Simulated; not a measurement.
Reactions of `[CH3][AlH][SiH2]Cl`.

Gas-phase electronic energies from the program, PBE0-D4/def2-TZVP geometries. CCSD(T)/CBS adds triple-zeta CCSD(T) − MP2 to the extrapolated MP2 energy (def2 sets, frozen cores). This one scheme is used for every species. Elements past krypton have def2 core potentials. For Sb outer-core shells are correlated without core-valence functions, which leaves a few kJ/mol of doubt a bond. Each species was taken in one conformer, which may not be the lowest. Close contacts that the SMILES don't draw, and that count in the energies: F···Al 2.06 Å in `[CH3][AlH][SiH2]CF`.

Task: Order these by ΔE at CCSD(T)/CBS, lowest first. (An estimate is asked.)
A. `[CH3][AlH][SiH2]Cl` + `C[SiH]([AlH2])[SbH2]` → `[CH3][AlH][SiH2][SbH2]` + `C[SiH]([AlH2])Cl`
B. `[CH3][AlH][SiH2]Cl` + ethylene → `C=[CH][AlH][SiH2]Cl` + CH₄
C. `[CH3][AlH][SiH2]Cl` + fluoromethane → `[CH3][AlH][SiH2]CF` + HCl
D. `[CH3][AlH][SiH2]Cl` + CH₃SH → `[CH3][AlH][S]C` + `[SiH3]Cl`
E. `[CH3][AlH][SiH2]Cl` + `N[SiH2]N` → `N[SiH2]N[SiH2]Cl` + `[CH3][AlH2]`

Result: D (-113.9 kJ/mol), E (-70.2 kJ/mol), B (-15.6 kJ/mol), A (-5.4 kJ/mol), C (+90.5 kJ/mol).

Largest T1 diagnostic: 0.014, for `C[SiH]([AlH2])[SbH2]`.

Wall times of runs on species here (2 to 13 atoms): PBE0-D4/def2-TZVP relaxation (16 runs), 0.65 s to 7.7 min each; PBE0-D4/def2-TZVP vibrational analysis (14 runs), 1.5 s to 5.8 min each. They ran on 2 to 4 threads of various AMD EPYC, Arm Neoverse and Intel Xeon processors (where recorded). Some hosts were shared, so the times are rough. The program was a development build.
